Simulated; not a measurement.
`C[O][Mo](=[O])(=[O])[F]` + H₂O → `[O]=[Mo](=[O])([OH])[F]` + CH₃OH at 600 K and 1 bar (formal hydrolysis of a Mo–O bond).

Program: an electronic-structure code. Geometries: PBE0-D4/def2-TZVP. ΔE: electronic, gas phase. CBS: MP2 limit from def2 TZ/QZ plus the TZ coupled-cluster correction, frozen cores. This one scheme is used for every species. def2 core potentials past Kr. For Mo outer-core shells are correlated without core-valence functions, which leaves a few kJ/mol of doubt a bond. One conformer a species, not always the lowest.

```json
{"species": "`C[O][Mo](=[O])(=[O])[F]`", "CCSD(T)/CBS energy (Eh)": "-433.45599", "H − E (kJ/mol)": "195.2", "S (J/(mol·K))": "464.7"}
{"species": "H₂O", "CCSD(T)/CBS energy (Eh)": "-76.37941", "H − E (kJ/mol)": "76.8", "S (J/(mol·K))": "212.8"}
{"species": "`[O]=[Mo](=[O])([OH])[F]`", "CCSD(T)/CBS energy (Eh)": "-394.21125", "H − E (kJ/mol)": "107.5", "S (J/(mol·K))": "398.5"}
{"species": "CH₃OH", "CCSD(T)/CBS energy (Eh)": "-115.61712", "H − E (kJ/mol)": "163.6", "S (J/(mol·K))": "277.3"}
```

H − E and S are ideal-gas, rigid-rotor, harmonic terms from PBE0-D4/def2-TZVP, for one conformer and one mirror image of each species. 1 Eh = 2625.50 kJ/mol, R = 8.31446 J/(mol·K).

Task: By hand: ΔE, ΔH, ΔS and ΔG.

Result: ΔE = (-394.21125) + (-115.61712) − (-433.45599) − (-76.37941) = 0.00703 Eh = 18.5 kJ/mol. Δ(H − E) = 107.5 + 163.6 − 195.2 − 76.8 = -0.9, so ΔH = 17.6 kJ/mol. ΔS = 398.5 + 277.3 − 464.7 − 212.8 = -1.7 J/(mol·K). ΔG = 17.6 − 600 × (-1.7)/1000 = 18.6 kJ/mol.

Task: By hand: the equilibrium constant, and the temperature at which ΔG would vanish if ΔH and ΔS stayed fixed.

Result: log₁₀ K = −ΔG/(RT ln 10) = -1.6. ΔH and −TΔS have one sign here, so there is no such temperature.

The number of gas molecules stays the same, so ΔS is small and ΔH decides. A doubt of 5 kJ/mol in ΔE shifts log₁₀ K by 0.4 here. Other conformers and mirror images would add mixing entropy, several J/(mol·K) or more a flexible species. Modes under 60 cm⁻¹, often nearly free rotors, make the harmonic entropy too high. These are equilibria of isolated gas molecules and say nothing of rates. Largest T1 diagnostic: 0.025 (customary marks: 0.02 for closed shells, 0.045 for open ones).

ΔS is within the doubt of such terms, so its sign, and with it that verdict, could turn.

Wall-clock times of runs on species here (3 to 9 atoms): PBE0-D4/def2-TZVP relaxation (4 runs), 0.8 to 48 s each; PBE0-D4/def2-TZVP vibrational analysis (4 runs), 0.8 s to 2.7 min each. They ran on 2 to 4 threads of Arm Neoverse N1 or Arm Neoverse V1 (where recorded). Some hosts were shared, and the program was a development build.
